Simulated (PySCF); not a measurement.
C2F6, triplet, at the geometry of the source list (a higher spin typed on purpose: for a closed-shell molecule this is an excited state) (in this run its highest filled SCF level lies above zero, so its values depend strongly on the basis, on diffuse functions most of all). Base run: B3LYP/3-21G (PySCF).

Here is a job for PySCF.
```python
from pyscf import gto, scf, dft

mol = gto.M(
    atom='''
F     1.396600   -0.293400   -1.026600
C     0.764800   -0.070200    0.119500
F     1.255500    1.039000    0.659300
F     1.016600   -1.082600    0.940700
C    -0.764800    0.070200   -0.119500
F    -1.016700    1.082700   -0.940600
F    -1.255500   -1.039000   -0.659400
F    -1.396600    0.293300    1.026600
''',
    basis='3-21g',
    charge=0,
    spin=2,
    verbose=3,
)

mf = dft.UKS(mol)
mf.xc = 'b3lyp'
mf.kernel()
mf.analyze()
```

Variants of this job, named by their change:

| change | ΔE vs base (kcal/mol) | <S^2> | SCF cycles | outcome |
|---|---|---|---|---|
| base | 0.000 | 2.002 | 13 | converged |
| charge = 1; multiplicity = 4; reference = restricted open-shell | 326.0 | 3.750 | 43 | converged |
| reference = restricted open-shell | 0.77 | 2.000 | 26 | converged |
| charge = 2; multiplicity = 3; reference = restricted open-shell | 566.0 | 2.000 | 11 | converged |
| charge = 0; multiplicity = 5 | - | - | 15 | not converged |
| charge = -1; multiplicity = 2 | -115.0 | 0.751 | 20 | converged |
| charge = 0; multiplicity = 7 | 601.1 | 12.007 | 17 | converged |
| charge = 2; multiplicity = 3 | [?] | [?] | 12 | converged |
| charge = 1; multiplicity = 2; reference = restricted open-shell | 62.68 | 0.750 | 10 | converged |
| charge = 0; multiplicity = 1 | [?] | 0.000 | 8 | converged |
| charge = 1; multiplicity = 2 | 62.13 | 0.753 | 11 | converged |
| charge = 1; multiplicity = 4 | 324.5 | 3.755 | 41 | converged |
| charge = 0; multiplicity = 5; reference = restricted open-shell | 273.8 | 6.000 | 15 | converged |
| charge = -1; multiplicity = 2; reference = restricted open-shell | [?] | 0.750 | 24 | converged |

Some entries are withheld; supply them.


- charge = 2; multiplicity = 3, ΔE vs base (kcal/mol): 564.7
- charge = 2; multiplicity = 3, <S^2>: 2.006
- charge = 0; multiplicity = 1, ΔE vs base (kcal/mol): -243.6
- charge = -1; multiplicity = 2; reference = restricted open-shell, ΔE vs base (kcal/mol): -114.7

Open shells are given as the SCF converged; they aren't shown to be the lowest states, and a large step between rows can be another state.

All states are at the same geometry, so the differences are vertical. Another spin state of an ion may lie lower. Anions depend strongly on diffuse functions, and one that lies above the neutral species isn't bound at this level. A row whose <S^2> is well above S(S+1) is a mixture of spin states.
